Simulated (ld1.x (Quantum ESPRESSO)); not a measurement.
**Au (Z = 79): TM pseudisation with PBE, fully relativistic reference atom.**

ld1.x (Quantum ESPRESSO) 7.5 was run on this input:

```
&input
   title='Au', zed=79., rel=2, dft='PBE', iswitch=3,
   config='[Xe] 4f14 5d10 6s1 6p0', rel_dist='average',
   nld=5, rlderiv=3.95, eminld=-3.0, emaxld=5.0, deld=0.02
 /
 &inputp
   pseudotype=2, tm=.true., lloc=-2, rcloc=3.30,
   nlcc=.false.,
   file_pseudopw='Au.UPF', file_wfcaegen='ae.wfc', file_wfcncgen='nc.wfc', file_beta='beta', file_chi='chi'
 /
3
6S  1  0   1.00   0.00  1.85  1.85  0.0
6P  2  1   0.00   0.00  3.65  3.65  0.0
5D  3  2  10.00   0.00  1.95  1.95  0.0
 &test
   configts(1)='5d10 6s1 6p0'
 /
```

Command:

```bash
ld1.x < Au.in > Au.out
```

The program printed (shortened: banner, matrices, multipoles, cross overlaps and the repeated all-electron block are left out):

```
Program LD1 v.7.5
 state nlj           5           2   1.5000000000000000       not converged
 state nlj           5           2   2.5000000000000000       not converged
 state nlj           5           1  0.50000000000000000       not converged
 state nlj           5           1   1.5000000000000000       not converged
 state nlj           4           3   2.5000000000000000       not converged
 state nlj           4           3   3.5000000000000000       not converged
 state nlj           5           2   1.5000000000000000       not converged
 state nlj           5           2   2.5000000000000000       not converged
 state nlj           6           0  0.50000000000000000       not converged
 state nlj           6           1  0.50000000000000000       not converged
 state nlj           6           1   1.5000000000000000       not converged
 classical turning point too close to mesh           6           1           1
 classical turning point too close to mesh           6           1          -2
     --------------------------- All-electron run ----------------------------

     Au
     dirac relativistic calculation

     atomic number is 79.00
     dft =PBE   lsd =0 sic =0 latt =0  beta=0.20 tr2=1.0E-14
     Exchange-correlation= PBE
                           (   1   4   3   4   0   0   0)
     mesh =1279 r(mesh) = 100.03820 a.u. xmin = -7.00 dx = 0.01250
     1 Ry =  13.60569312 eV, c = 137.03599908

     n l j   nl                  e(Ry)          e(Ha)          e(eV)
     Spin orbit split results
     1 0 0.5 1S 1( 2.00)     -5928.1445     -2964.0723    -80656.5149
     2 0 0.5 2S 1( 2.00)     -1045.0861      -522.5431    -14219.1209
     2 1 0.5 2P 1( 2.00)     -1002.0067      -501.0034    -13632.9957
     2 1 1.5 2P 1( 4.00)      -867.0696      -433.5348    -11797.0835
     3 0 0.5 3S 1( 2.00)      -246.6382      -123.3191     -3355.6834
     3 1 0.5 3P 1( 2.00)      -227.3068      -113.6534     -3092.6671
     3 1 1.5 3P 1( 4.00)      -197.5295       -98.7648     -2687.5258
     4 0 0.5 4S 1( 2.00)       -53.5305       -26.7653      -728.3202
     4 1 0.5 4P 1( 2.00)       -45.2909       -22.6455      -616.2144
     4 1 1.5 4P 1( 4.00)       -38.1505       -19.0753      -519.0642
     3 2 1.5 3D 1( 4.00)      -165.5082       -82.7541     -2251.8534
     3 2 2.5 3D 1( 6.00)      -159.1098       -79.5549     -2164.7998
     5 0 0.5 5S 1( 2.00)        -7.9458        -3.9729      -108.1082
     5 1 0.5 5P 1( 2.00)        -5.2786        -2.6393       -71.8187
     5 1 1.5 5P 1( 4.00)        -4.0678        -2.0339       -55.3458
     4 2 1.5 4D 1( 4.00)       -24.6898       -12.3449      -335.9221
     4 2 2.5 4D 1( 6.00)       -23.3603       -11.6802      -317.8337
     4 3 2.5 4F 1( 6.00)        -6.1019        -3.0510       -83.0210
     4 3 3.5 4F 1( 8.00)        -5.8218        -2.9109       -79.2100
     5 2 1.5 5D 1( 4.00)        -0.5760        -0.2880        -7.8366
     5 2 2.5 5D 1( 6.00)        -0.4639        -0.2319        -6.3111
     6 0 0.5 6S 1( 1.00)        -0.4248        -0.2124        -5.7801
     6 1 0.5 6P 1( 0.00)        -0.0849        -0.0425        -1.1552
     6 1 1.5 6P 1( 0.00)        -0.0488        -0.0244        -0.6637
     Averaged results
     1 0     1S 1( 2.00)     -5928.1445     -2964.0723    -80656.5149
     2 0     2S 1( 2.00)     -1045.0861      -522.5431    -14219.1209
     2 1     2P 1( 6.00)      -912.0487      -456.0243    -12409.0542
     3 0     3S 1( 2.00)      -246.6382      -123.3191     -3355.6834
     3 1     3P 1( 6.00)      -207.4553      -103.7276     -2822.5729
     4 0     4S 1( 2.00)       -53.5305       -26.7653      -728.3202
     4 1     4P 1( 6.00)       -40.5306       -20.2653      -551.4476
     3 2     3D 1(10.00)      -161.6692       -80.8346     -2199.6212
     5 0     5S 1( 2.00)        -7.9458        -3.9729      -108.1082
     5 1     5P 1( 6.00)        -4.4714        -2.2357       -60.8368
     4 2     4D 1(10.00)       -23.8921       -11.9461      -325.0691
     4 3     4F 1(14.00)        -5.9419        -2.9709       -80.8433
     5 2     5D 1(10.00)        -0.5087        -0.2544        -6.9213
     6 0     6S 1( 1.00)        -0.4248        -0.2124        -5.7801
     6 1     6P 1( 0.00)        -0.0608        -0.0304        -0.8276

     final scf error:  3.9E-15 reached in  49 iterations

     Etot =  -38096.206402 Ry,  -19048.103201 Ha, -518325.293454 eV

     Ekin =   43785.087880 Ry,   21892.543940 Ha,  595726.469065 eV
     Encl =  -95978.078302 Ry,  -47989.039151 Ha,-1305848.279917 eV
     Eh   =   14827.795615 Ry,    7413.897808 Ha,  201742.436829 eV
     Exc  =    -731.011595 Ry,    -365.505797 Ha,   -9945.919430 eV

     normalization and overlap integrals

     s(1S/1S) =  1.000000  <r> =   0.0169  <r2> =    0.0004  r(max) =   0.0104
     s(2S/2S) =  1.000000  <r> =   0.0704  <r2> =    0.0059  r(max) =   0.0604
     s(2P/2P) =  1.000000  <r> =   0.0580  <r2> =    0.0042  r(max) =   0.0447
     s(2P/2P) =  1.000000  <r> =   0.0665  <r2> =    0.0054  r(max) =   0.0520
     s(3S/3S) =  1.000000  <r> =   0.1833  <r2> =    0.0386  r(max) =   0.1704
     s(3P/3P) =  1.000000  <r> =   0.1736  <r2> =    0.0352  r(max) =   0.1581
     s(3P/3P) =  1.000000  <r> =   0.1893  <r2> =    0.0416  r(max) =   0.1726
     s(4S/4S) =  1.000000  <r> =   0.4069  <r2> =    0.1870  r(max) =   0.3841
     s(4P/4P) =  1.000000  <r> =   0.4094  <r2> =    0.1909  r(max) =   0.3793
     s(4P/4P) =  1.000000  <r> =   0.4434  <r2> =    0.2236  r(max) =   0.4140
     s(3D/3D) =  1.000000  <r> =   0.1648  <r2> =    0.0319  r(max) =   0.1361
     s(3D/3D) =  1.000000  <r> =   0.1696  <r2> =    0.0336  r(max) =   0.1395
     s(5S/5S) =  1.000000  <r> =   0.9279  <r2> =    0.9667  r(max) =   0.8441
     s(5P/5P) =  1.000000  <r> =   1.0041  <r2> =    1.1406  r(max) =   0.8986
     s(5P/5P) =  1.000000  <r> =   1.1038  <r2> =    1.3808  r(max) =   0.9807
     s(4D/4D) =  1.000000  <r> =   0.4519  <r2> =    0.2362  r(max) =   0.4038
     s(4D/4D) =  1.000000  <r> =   0.4631  <r2> =    0.2479  r(max) =   0.4140
     s(4F/4F) =  1.000000  <r> =   0.4953  <r2> =    0.2974  r(max) =   0.3746
     s(4F/4F) =  1.000000  <r> =   0.5023  <r2> =    0.3060  r(max) =   0.3793
     s(5D/5D) =  1.000000  <r> =   1.5707  <r2> =    2.9799  r(max) =   1.1979
     s(5D/5D) =  1.000000  <r> =   1.6569  <r2> =    3.3460  r(max) =   1.2282
     s(6S/6S) =  1.000000  <r> =   2.8669  <r2> =    9.5073  r(max) =   2.3234
     s(6P/6P) =  1.000000  <r> =   4.4433  <r2> =   23.9471  r(max) =   3.2157
     s(6P/6P) =  1.000000  <r> =   5.3237  <r2> =   34.6520  r(max) =   3.8789

     ------------------------ End of All-electron run ------------------------

     --------------------- Generating NC pseudopotential ---------------------

      Generating local potential from pseudized AE potential:
      Matching radius rcloc =   3.3000
      Enforcing V''(0)=0 (lloc=-2)

      Local pseudo, rcloc= 3.339 Estimated cut-off energy=     2.92 Ry

     Fully relativistic calculation: |psi|^2

     Wfc 6S LC norm =  0.99994105 SC norm =  0.00005841 missing  0.00000054

     Wfc 6P LC norm =  0.99997767 SC norm =  0.00002228 missing  0.00000006

     Wfc 6P LC norm =  0.99998535 SC norm =  0.00001299 missing  0.00000166

     Wfc 5D LC norm =  0.99978158 SC norm =  0.00021841 missing  0.00000001

     Wfc 5D LC norm =  0.99980112 SC norm =  0.00019875 missing  0.00000013

      Wfc   6S  rcut= 1.832  Using Troullier-Martins method

      Wfc   6P  rcut= 3.690  Using Troullier-Martins method

      Wfc   6P  rcut= 3.690  Using Troullier-Martins method

      Wfc   5D  rcut= 1.926  Using Troullier-Martins method

      Wfc   5D  rcut= 1.926  Using Troullier-Martins method

     ------------------- End of pseudopotential generation -------------------

 state nlj           5           2   1.5000000000000000       not converged
 state nlj           5           2   2.5000000000000000       not converged
 state nlj           5           1  0.50000000000000000       not converged
 state nlj           5           1   1.5000000000000000       not converged
 state nlj           4           3   2.5000000000000000       not converged
 state nlj           4           3   3.5000000000000000       not converged
 state nlj           5           2   1.5000000000000000       not converged
 state nlj           5           2   2.5000000000000000       not converged
 state nlj           6           0  0.50000000000000000       not converged
 state nlj           6           1  0.50000000000000000       not converged
 state nlj           6           1   1.5000000000000000       not converged
 classical turning point too close to mesh           6           1           1
 classical turning point too close to mesh           6           1          -2
     Computing logarithmic derivative in   3.95239
     Computing logarithmic derivative in   3.95239
     Computing the partial wave expansion
     R is outside the sphere for l=    0 j= 0.50
     R is outside the sphere for l=    1 j= 0.50
     R is outside the sphere for l=    1 j= 1.50
     R is outside the sphere for l=    2 j= 1.50
     R is outside the sphere for l=    2 j= 2.50

     ---------------------- Testing the pseudopotential ----------------------

     Au
     dirac relativistic calculation

     atomic number is 79.00   valence charge is 11.00
     dft =PBE   lsd =0 sic =0 latt =0  beta=0.20 tr2=1.0E-14
     mesh =1279 r(mesh) = 100.03820 xmin = -7.00 dx = 0.01250

     n l  j  nl             e AE (Ry)       e PS (Ry)    De AE-PS (Ry)
     3 2 1.5 5D   1( 4.00)       -0.57598       -0.57597       -0.00000
     3 2 2.5 5D   1( 6.00)       -0.46386       -0.46387        0.00001
     1 0 0.5 6S   1( 1.00)       -0.42483       -0.42483       -0.00000
     2 1 0.5 6P   1( 0.00)       -0.08491       -0.08491       -0.00000
     2 1 1.5 6P   1( 0.00)       -0.04878       -0.04878        0.00000

     eps = 6.8E-15  iter = 17

     Etot =  -38096.206402 Ry,  -19048.103201 Ha, -518325.293454 eV
     Etotps =   -66.452675 Ry,     -33.226337 Ha,    -904.134697 eV

     Ekin =      49.168643 Ry,      24.584321 Ha,     668.973466 eV
     Encl =    -126.358248 Ry,     -63.179124 Ha,   -1719.191546 eV
     Ehrt =      64.021925 Ry,      32.010962 Ha,     871.062663 eV
     Ecxc =     -10.357089 Ry,      -5.178545 Ha,    -140.915375 eV
     Epseu=     -42.927905 Ry,     -21.463953 Ha,    -584.063905 eV

     ---------------------- End of pseudopotential test ----------------------
```

Note: ghost state, extra bound levels that the all-electron valence spectrum of the same l lacks: s at -89.3 eV. A true bound ghost makes a file unfit for plane-wave use.

Generation and configuration tests took about 2.2 s on one core of a shared server CPU.

Transferability test of the new file with ld1.x, input:

```
&input
   title='Au', zed=79., rel=2, dft='PBE', iswitch=2,
   config='[Xe] 4f14 5d10 6s1 6p0', rel_dist='average'
 /
 &test
   file_pseudo='Au.UPF', nconf=8,
   configts(1)='5d10 6s1 6p0',
   configts(2)='5d10 6s0 6p0',
   configts(3)='5d9 6s0 6p0',
   configts(4)='5d8 6s0 6p0',
   configts(5)='5d10 6s0 6p1',
   configts(6)='5d9 6s1 6p1',
   configts(7)='5d10 6s0.5 6p0',
   configts(8)='5d9 6s1 6p0'
 /
```

```bash
ld1.x < Au.test.in > Au.test.out
```

Pseudopotential blocks of its output, shortened (energy terms left out; the distinct warnings before each block abridged to one line each):

```
     ---------------------- Testing the pseudopotential ----------------------

     n l  j  nl             e AE (Ry)       e PS (Ry)    De AE-PS (Ry)
     3 2 1.5 5D   1( 4.00)       -0.57598       -0.57597       -0.00000
     3 2 2.5 5D   1( 6.00)       -0.46386       -0.46387        0.00001
     1 0 0.5 6S   1( 1.00)       -0.42483       -0.42483       -0.00000
     2 1 0.5 6P   1( 0.00)       -0.08491       -0.08491       -0.00000
     2 1 1.5 6P   1( 0.00)       -0.04878       -0.04878        0.00000

     eps = 5.0E-15  iter = 17

     Etot =  -38096.206402 Ry,  -19048.103201 Ha, -518325.293454 eV
     Etotps =   -66.452675 Ry,     -33.226337 Ha,    -904.134698 eV

     ---------------------- End of pseudopotential test ----------------------

          ---------------------- Testing the pseudopotential ----------------------

     n l  j  nl             e AE (Ry)       e PS (Ry)    De AE-PS (Ry)
     3 2 1.5 5D   1( 4.00)       -1.19790       -1.19803        0.00014
     3 2 2.5 5D   1( 6.00)       -1.08270       -1.08285        0.00014
     1 0 0.5 6S   1( 0.00)       -0.97181       -0.97067       -0.00114
     2 1 0.5 6P   1( 0.00)       -0.54903       -0.54852       -0.00051
     2 1 1.5 6P   1( 0.00)       -0.47508       -0.47567        0.00059

     eps = 7.3E-15  iter =  8

     Etot =  -38095.513538 Ry,  -19047.756769 Ha, -518315.866564 eV
     Etotps =   -65.759999 Ry,     -32.879999 Ha,    -894.710363 eV
     dEtot_ae =       0.692864 Ry
     dEtot_ps =       0.692676 Ry,   Delta E=       0.000188 Ry

     ---------------------- End of pseudopotential test ----------------------

          ---------------------- Testing the pseudopotential ----------------------

     n l  j  nl             e AE (Ry)       e PS (Ry)    De AE-PS (Ry)
     3 2 1.5 5D   1( 3.60)       -2.08459       -2.10329        0.01870  !
     3 2 2.5 5D   1( 5.40)       -1.95923       -1.97639        0.01717  !
     1 0 0.5 6S   1( 0.00)       -1.67244       -1.66587       -0.00657  !
     2 1 0.5 6P   1( 0.00)       -1.15976       -1.15631       -0.00345
     2 1 1.5 6P   1( 0.00)       -1.04368       -1.04767        0.00399

     eps = 9.8E-15  iter =  7

     Etot =  -38093.953291 Ry,  -19046.976646 Ha, -518294.638321 eV
     Etotps =   -64.191401 Ry,     -32.095701 Ha,    -873.368503 eV
     dEtot_ae =       2.253111 Ry
     dEtot_ps =       2.261274 Ry,   Delta E=      -0.008163 Ry

     ---------------------- End of pseudopotential test ----------------------

          Warning: n=3, l=2 expected 0 nodes, found 1
     ---------------------- Testing the pseudopotential ----------------------

     n l  j  nl             e AE (Ry)       e PS (Ry)    De AE-PS (Ry)
     3 2 1.5 5D   1( 3.20)       -3.06624       -3.10845        0.04222  !
     3 2 2.5 5D   1( 4.80)       -2.93030       -2.96916        0.03886  !
     1 0 0.5 6S   1( 0.00)       -2.44414       -2.42159       -0.02255  !
     2 1 0.5 6P   1( 0.00)       -1.85181       -1.84223       -0.00958  !
     2 1 1.5 6P   1( 0.00)       -1.69449       -1.71172        0.01722  !

     eps = 7.6E-15  iter =  8

     Etot =  -38091.463339 Ry,  -19045.731669 Ha, -518260.760795 eV
     Etotps =   -61.672638 Ry,     -30.836319 Ha,    -839.098993 eV
     dEtot_ae =       4.743063 Ry
     dEtot_ps =       4.780036 Ry,   Delta E=      -0.036973 Ry

     ---------------------- End of pseudopotential test ----------------------

          ---------------------- Testing the pseudopotential ----------------------

     n l  j  nl             e AE (Ry)       e PS (Ry)    De AE-PS (Ry)
     3 2 1.5 5D   1( 4.00)       -0.72989       -0.73055        0.00066
     3 2 2.5 5D   1( 6.00)       -0.61583       -0.61637        0.00054
     1 0 0.5 6S   1( 0.00)       -0.53839       -0.53763       -0.00076
     2 1 0.5 6P   1( 0.33)       -0.16838       -0.16842        0.00003
     2 1 1.5 6P   1( 0.67)       -0.12172       -0.12180        0.00007

     eps = 1.1E-16  iter = 11

     Etot =  -38095.824323 Ry,  -19047.912161 Ha, -518320.095001 eV
     Etotps =   -66.070888 Ry,     -33.035444 Ha,    -898.940225 eV
     dEtot_ae =       0.382079 Ry
     dEtot_ps =       0.381787 Ry,   Delta E=       0.000293 Ry

     ---------------------- End of pseudopotential test ----------------------

          ---------------------- Testing the pseudopotential ----------------------

     n l  j  nl             e AE (Ry)       e PS (Ry)    De AE-PS (Ry)
     3 2 1.5 5D   1( 3.60)       -0.87912       -0.89839        0.01927  !
     3 2 2.5 5D   1( 5.40)       -0.75841       -0.77613        0.01771  !
     1 0 0.5 6S   1( 1.00)       -0.59729       -0.59828        0.00100
     2 1 0.5 6P   1( 0.33)       -0.19613       -0.19706        0.00093
     2 1 1.5 6P   1( 0.67)       -0.13892       -0.13901        0.00009

     eps = 6.6E-15  iter = 22

     Etot =  -38095.658835 Ry,  -19047.829418 Ha, -518317.843431 eV
     Etotps =   -65.896671 Ry,     -32.948336 Ha,    -896.569889 eV
     dEtot_ae =       0.547567 Ry
     dEtot_ps =       0.556003 Ry,   Delta E=      -0.008437 Ry

     ---------------------- End of pseudopotential test ----------------------

          ---------------------- Testing the pseudopotential ----------------------

     n l  j  nl             e AE (Ry)       e PS (Ry)    De AE-PS (Ry)
     3 2 1.5 5D   1( 4.00)       -0.87648       -0.87703        0.00055
     3 2 2.5 5D   1( 6.00)       -0.76293       -0.76348        0.00056
     1 0 0.5 6S   1( 0.50)       -0.69014       -0.69016        0.00001
     2 1 0.5 6P   1( 0.00)       -0.30535       -0.30549        0.00014
     2 1 1.5 6P   1( 0.00)       -0.24907       -0.24940        0.00032

     eps = 5.8E-16  iter = 13

     Etot =  -38095.928408 Ry,  -19047.964204 Ha, -518321.511149 eV
     Etotps =   -66.174653 Ry,     -33.087326 Ha,    -900.352019 eV
     dEtot_ae =       0.277994 Ry
     dEtot_ps =       0.278022 Ry,   Delta E=      -0.000027 Ry

     ---------------------- End of pseudopotential test ----------------------

          ---------------------- Testing the pseudopotential ----------------------

     n l  j  nl             e AE (Ry)       e PS (Ry)    De AE-PS (Ry)
     3 2 1.5 5D   1( 3.60)       -1.37319       -1.39546        0.02226  !
     3 2 2.5 5D   1( 5.40)       -1.25145       -1.27218        0.02074  !
     1 0 0.5 6S   1( 1.00)       -1.05485       -1.05684        0.00200
     2 1 0.5 6P   1( 0.00)       -0.60499       -0.60658        0.00159
     2 1 1.5 6P   1( 0.00)       -0.52135       -0.52363        0.00228

     eps = 7.4E-15  iter = 24

     Etot =  -38095.313087 Ry,  -19047.656543 Ha, -518313.139283 eV
     Etotps =   -65.549899 Ry,     -32.774949 Ha,    -891.851808 eV
     dEtot_ae =       0.893315 Ry
     dEtot_ps =       0.902776 Ry,   Delta E=      -0.009461 Ry

     ---------------------- End of pseudopotential test ----------------------
```
